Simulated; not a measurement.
Reactions of `N[SiH2]O[Si](N)(F)F`.

Program: an electronic-structure code. Geometries: PBE0-D4/def2-TZVP. ΔE: electronic, gas phase. CCSD(T)/CBS is the MP2 limit (def2-TZVPP, def2-QZVPP) plus CCSD(T) − MP2 in def2-TZVPP, frozen cores. This one scheme is used for every species. Elements past krypton have def2 core potentials. For Se, Sn outer-core shells are correlated without core-valence functions, which leaves a few kJ/mol of doubt a bond. Scalar relativity is left out up to krypton. One conformer a species, not always the lowest.

**Question.** Order these by ΔE at CCSD(T)/CBS, lowest first. (Best estimate.)
A. `N[SiH2]O[Si](N)(F)F` + H₂Se → `N[SiH2][SeH]` + `N[Si](O)(F)F`
B. `N[SiH2]O[Si](N)(F)F` + `N[SiH2][SnH3]` → `N[SiH2][Si](N)(F)F` + `N[SiH2][O][SnH3]`
C. `N[SiH2]O[Si](N)(F)F` + `OCO` → `N[SiH2]OCO` + `N[Si](O)(F)F`
D. `N[SiH2]O[Si](N)(F)F` + `NC(F)[SiH2]O` → `N[SiH2]O[SiH](N)F` + `N[C@@H](F)[Si@@H](O)F`
E. `N[SiH2]O[Si](N)(F)F` + `N[SiH]([SiH3])Cl` → `N[Si](F)(F)[SiH3]` + `N[SiH2]O[SiH](N)Cl`

**Answer.** D (-1.0 kJ/mol), E (+17.0 kJ/mol), C (+25.8 kJ/mol), A (+57.3 kJ/mol), B (+138.4 kJ/mol).

Largest T1 diagnostic: 0.013, for `N[SiH2][O][SnH3]`.

Wall-clock times of runs on species here: PBE0-D4/def2-TZVP vibrational analysis (6 runs), 4.5 s to 3.4 min each. They ran on 2 to 4 threads of AMD EPYC 7R13 or Arm Neoverse V1 (where recorded). Some shared hosts; development build.
